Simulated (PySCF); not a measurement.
C3H5O2 (SMILES [CH2]OC(C)=O), doublet, at a GFN2-xTB geometry.

The PySCF input:
```python
from pyscf import gto, scf, dft

mol = gto.M(
    atom='''
C     1.86875538    0.32509406    0.03657765
O     0.59908334    0.61699177    0.33596227
C    -0.40500861   -0.19937057   -0.08193545
C    -1.73715054    0.34100113    0.35237623
O    -0.20825663   -1.20455641   -0.71960721
H     2.09487959   -0.55553414   -0.53504925
H     2.59850532    1.01392248    0.40718591
H    -1.99158751    1.20526703   -0.25915133
H    -2.49726739   -0.42319776    0.22363587
H    -1.69072095    0.65971169    1.39042763
''',
    basis='sto-3g',
    spin=1,
    verbose=4,
)

mf = dft.UKS(mol)
mf.xc = 'camb3lyp'
mf.kernel()
mf.analyze()
```

Question: What does this run give for the nuclear repulsion energy, number of basis functions, <S^2>, HOMO energy, dipole moment, total energy?

Answer: 
The nuclear repulsion energy is 173.5429 Eh, the number of basis functions is 30 and the <S^2> comes out as 0.757. The HOMO energy comes out as -4.27 eV and the dipole moment is 1.12 D. The total energy comes out as -264.0443 Eh.

These values belong to the state on which the SCF converged, which isn't shown to be the lowest.
